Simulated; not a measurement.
Mg(CN)2 (MgC2N2), relaxed as a singlet with RKS PBE0-D4/def2-SVP, starting from the GFN2-xTB geometry. Force threshold 0.02 eV/Å.

Start:

Cartesian coordinates in Å:
```
Mg 0.035 0.009 0.015
C -0.827 1.735 0.766
N -1.308 2.692 1.174
C 0.834 -1.733 -0.763
N 1.266 -2.704 -1.192
```

Task: Estimate the energy that the relaxation releases and the steps that it takes.

Result: 5.1 kJ/mol, in 4 steps; 4.7 s on 4 threads of AMD EPYC 7B13 on a shared host. No frequencies were taken in this run, so the end may be a saddle point.

Task: Does the start keep its bonding?

Result: By distances, no bond broke or formed. The bond that changes most is Mg1–C2, from 2.07 to 2.03 Å (atoms count from 1).

Task: Predict the relaxed structure.

Result: 
Cartesian coordinates in Å:
```
Mg 0.006 0.002 0.003
C -0.813 1.705 0.751
N -1.285 2.680 1.174
C 0.817 -1.704 -0.749
N 1.275 -2.683 -1.179
```
Bond lengths: 2 × C–Mg 2.03 Å; 2 × C–N 1.16 Å.
